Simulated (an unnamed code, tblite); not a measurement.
Forces on Cu(en)(ox) (C₄H₈CuN₂O₄) at its r2SCAN-D4/def2-SVP geometry. Total charge 0; doublet.

The xTB rows come from tblite. Single mean-field runs in def2-TZVP are fitted with def2-universal-jkfit.

GFN2-xTB (tblite), largest force 1.47 eV/Å:

```xyz
19
positions Å, forces eV/Å
Cu   -0.559    0.019    0.336   -0.260    0.011    0.156
N     1.223    1.063    0.261    0.616    0.440   -0.069
C     2.197    0.263   -0.493    0.246   -0.046    0.379
C     1.480   -0.417   -1.660   -0.212    0.046   -0.398
N     0.308   -1.136   -1.143    0.327   -0.480   -0.488
H     1.047    1.972   -0.175   -0.004   -0.306   -0.003
H     1.512    1.259    1.221   -0.024   -0.157   -0.248
H     3.055    0.852   -0.864   -0.275   -0.049    0.051
H     2.601   -0.505    0.188   -0.189    0.172   -0.199
H     1.120    0.349   -2.367    0.076   -0.167    0.267
H     2.182   -1.066   -2.213   -0.174    0.067    0.215
H     0.555   -2.046   -0.746    0.016    0.306   -0.006
H    -0.406   -1.317   -1.850    0.218    0.148    0.134
O    -2.187   -0.937    0.301   -0.919    0.484    0.929
C    -3.041   -0.476    1.187    0.137   -1.022   -1.046
O    -4.159   -0.914    1.353    0.488    0.313    0.046
C    -2.494    0.717    2.037    1.043    0.970    0.370
O    -3.163    1.241    2.902    0.183   -0.348   -0.436
O    -1.271    1.081    1.725   -1.293   -0.381    0.345
```

PBE-D4/def2-TZVP (unnamed code), largest force 0.61 eV/Å:

```
Cu 0.228 -0.009 -0.131
N -0.038 0.169 0.100
C 0.277 -0.083 -0.020
C 0.154 0.068 -0.234
N -0.121 -0.166 -0.009
H -0.007 0.017 -0.049
H 0.032 -0.041 0.032
H -0.065 -0.028 0.011
H -0.030 0.052 -0.035
H 0.014 -0.051 0.045
H -0.038 0.032 0.051
H 0.037 -0.018 0.031
H -0.008 0.038 -0.045
O -0.081 -0.312 -0.247
C 0.288 0.320 0.143
O -0.550 -0.268 0.037
C -0.004 -0.329 -0.302
O -0.285 0.304 0.442
O 0.197 0.304 0.179
```

revPBE-D4/def2-TZVP (unnamed code), largest force 0.87 eV/Å:

```
Cu 0.255 -0.011 -0.146
N -0.087 0.276 0.169
C 0.424 -0.101 0.011
C 0.198 0.079 -0.378
N -0.210 -0.268 0.005
H 0.011 0.003 -0.042
H 0.044 -0.037 0.005
H -0.059 -0.024 0.006
H -0.034 0.047 -0.033
H 0.010 -0.046 0.047
H -0.031 0.028 0.048
H 0.041 -0.005 0.012
H 0.021 0.033 -0.042
O -0.041 -0.442 -0.389
C 0.348 0.389 0.179
O -0.794 -0.358 0.078
C -0.010 -0.401 -0.368
O -0.436 0.412 0.628
O 0.350 0.425 0.211
```

Wall-clock times with 19 atoms in the input: PBE-D4/def2-TZVP single point in the unnamed code, 3.3 s on one NVIDIA H100 GPU, with 2 threads; revPBE-D4/def2-TZVP single point in the unnamed code, 3.3 s on one NVIDIA H100 GPU, with 2 threads. They ran on 2 threads of AMD EPYC 7R13, plus one NVIDIA H100 GPU. Each time covers all that its run computed. The hosts and some GPUs were shared, and the unnamed code was a development build.
